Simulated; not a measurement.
Several starts with the same atoms were relaxed. Hydronium, drawn as [OH3+]. Multiplicity 1 throughout.

Atoms are numbered as in this geometry, which each start damages in one way:

```xyz
4

O      0.0016     0.0044     0.2120
H     -0.5666    -0.7554    -0.0486
H     -0.3716     0.8618    -0.0933
H      0.9366    -0.1107    -0.0702
```
Charge +1, spin multiplicity 1.

The numbers are results of frozen-core CCSD(T)/def2-TZVP, restricted, not measurements.

```
                            start  first stationary point  final structure  point group  ΔE (kcal/mol)
-  ------------------------------  ----------------------  ---------------  -----------  -------------
A   bond O1-H2 stretched by 0.5 A                 minimum       same bonds          C3v            0.0
B  all coordinates scaled by 0.88                 minimum       same bonds          C3v            0.0
C   bond O1-H3 stretched by 0.5 A                 minimum       same bonds          C3v            0.0
D  all coordinates scaled by 1.25                 minimum       same bonds          C3v            0.0
```

ΔE is the electronic energy of the final structure above the lowest one found. Bonds are judged by distance (1.2 times the sum of covalent radii, 1.32 for bridging hydrogen, 1.5 where pieces are held stiffly; atoms across a flat four-ring of two O, N, S or halogen bridges, and doubly bridged s-block atoms, are not joined). A few starts can't show that the lowest structure is among them.
